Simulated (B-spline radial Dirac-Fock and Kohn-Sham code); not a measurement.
**Photoionisation of hassium ions at Mg Kα (1253.6 eV)**

Calculated with a B-spline atomic structure program, using Dirac-Hartree-Slater photoionisation with all multipoles and Dirac-Fock thresholds. Cross sections in kb; a dash marks an empty subshell or a threshold above the photon energy.

```csv
ion,configuration,total,4f5/2,5d3/2,5d5/2,6d5/2,7s
Hs,[Rn] 5f14 6d6 7s2,2757,963,65.4,104,5.67,0.510
Hs⁺,[Rn] 5f14 6d5 7s2,2757,964,65.4,104,5.27,0.612
Hs⁵⁺,[Rn] 5f14 6d3,2752,961,65.4,104,4.38,–
```
